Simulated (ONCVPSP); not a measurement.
## Building the ONCV potential for Ra (Z = 88) (PBE, scalar-relativistic).

| Item | Value |
| --- | --- |
| Element | radium |
| Generator | ONCVPSP 4.0.1 |
| Type | optimised norm-conserving Vanderbilt (ONCV) |
| Functional | PBE |
| Relativity | scalar-relativistic |
| Frozen core | [Xe] 4f14 5d10 |
| Valence charge | 10 |
| Reference configuration | 6s2 6p6 7s1.5 (charge +0.5) |
| Partial waves | 6s+7s: rc 2.45 bohr, ncon 4, nbas 9, qcut 5.3 1/bohr, 3 projectors, debl 2.4 Ha; 6p: rc 3.05 bohr, ncon 4, nbas 8, qcut 4.3 1/bohr, 2 projectors, debl 3.4 Ha; d scattering state at 0.08 Ha: rc 2.35 bohr, ncon 3, nbas 7, qcut 3.7 1/bohr, local |
| Local potential | the d channel |
| Core correction | polynomial model core, fcfact 0.7 |

In the d channel the program set the typed energies aside and used 0.050 Ha.

All-electron outer shells of the reference configuration (PBE, scalar-relativistic, ld1.x):

| shell | level (eV) | outermost node (bohr) | outermost maximum (bohr) |
| --- | --- | --- | --- |
| 6s | -37.68 | 0.86 | 1.53 |
| 6p | -19.26 | 0.98 | 1.84 |
| 7s | -5.42 | 1.99 | 3.95 |

(1) Estimate the cutoffs (Ha) at which the residual kinetic energy of the hardest occupied pseudo-wave falls to 1 and 0.1 mHa per electron.

(2) What does a ghost test show?

(3) Tests: 6s2 6p6 7s2; 6s2 6p6 7s1; 6s2 6p6 7s0; 6s2 6p6 7s1 7p1. Which has the largest error in its energy relative to the reference configuration, and how large is it?

Answers

(1) 9.3 Ha and 11 Ha.

(2) No bound ghost flagged; GHOST(+) flagged for s at 379.3 eV.

(3) 6s2 6p6 7s1 7p1, with +12 meV (all-electron minus pseudo) on +0.17 eV.

The ONCVPSP run behind this took 5.3 s (wall time) on one thread (processor not recorded).
